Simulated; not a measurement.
Reactions of H6SeSi2 (`[SiH3][SiH2][SeH]`).

Calculated with an electronic-structure code (gas phase, PBE0-D4/def2-TZVP geometries, no zero-point term in ΔE). CCSD(T)/CBS adds triple-zeta CCSD(T) − MP2 to the extrapolated MP2 energy (def2 sets, frozen cores). This one scheme is used for every species. DFT in def2-TZVPP. Elements past krypton have def2 core potentials. For As, Ge, Se, Te, Ti outer-core shells are correlated without core-valence functions, which leaves a few kJ/mol of doubt a bond. Scalar relativity is left out up to krypton. Each species was taken in one conformer, which may not be the lowest.

| reaction | MP2/CBS(def2) (eV) | B2PLYP (eV) | ωB97M-V (eV) | CCSD(T)/CBS(def2) (eV) |
| --- | --- | --- | --- | --- |
| `[SiH3][SiH2][SeH]` + `O[AsH2]` → `O[SiH]([SiH3])[SeH]` + `[AsH3]` | -1.36 | -1.28 | -1.30 | -1.32 |
| `[SiH3][SiH2][SeH]` + `[OH][GeH3]` → `[OH][GeH2][SeH]` + `[SiH3][SiH3]` | -0.05 | -0.12 | -0.09 | -0.07 |
| `[SiH3][SiH2][SeH]` + H₂ → H₂Se + `[SiH3][SiH3]` | 0.57 | 0.36 | 0.40 | 0.46 |
| `[SiH3][SiH2][SeH]` + `F[SiH]([SiH3])O[SiH3]` → `F[SiH]([SeH])O[SiH3]` + `[SiH3][SiH2][SiH3]` | -0.26 | -0.22 | -0.25 | -0.25 |
| `[SiH3][SiH2][SeH]` + H₂O → `O[SiH2][SiH3]` + H₂Se | -0.05 | -0.22 | -0.17 | -0.10 |
| `[SiH3][SiH2][SeH]` + `BNC` → `BN(C)[SiH2][SiH3]` + H₂Se | 0.32 | 0.33 | 0.28 | 0.30 |
| `[SiH3][SiH2][SeH]` + `OCSP` → `P[SiH2][SeH]` + `OCS[SiH3]` | -0.71 | -0.63 | -0.66 | -0.65 |
| `[SiH3][SiH2][SeH]` + `[F][Ti]([F])([Cl])[Cl]` → `[F][Ti]([F])([Cl])[SeH]` + `[SiH3][SiH2]Cl` | 0.13 | 0.15 | 0.20 | 0.17 |
| `[SiH3][SiH2][SeH]` + `BN[SiH2]Cl` → `BN([SiH2][SiH3])[SiH2]Cl` + H₂Se | 0.27 | 0.30 | 0.24 | 0.25 |
| `[SiH3][SiH2][SeH]` + H₂Te → `[SeH][SiH2][TeH]` + SiH₄ | -0.77 | -0.61 | -0.61 | -0.63 |

Largest T1 diagnostic: 0.024, for `[F][Ti]([F])([Cl])[Cl]`.

Wall-clock times of runs on species here (2 to 15 atoms): PBE0-D4/def2-TZVPP single point (27 runs), 0.05 to 7 s each on 2 to 4 threads, plus one NVIDIA H100 GPU for one of the runs; PBE0-D4/def2-TZVP vibrational analysis (25 runs), 0.15 s to 4.5 min each on 2 to 4 threads. They ran on various AMD EPYC, Arm Neoverse and Intel Xeon processors (where recorded). Some hosts and some GPUs were shared, so the times are rough. The program was a development build.
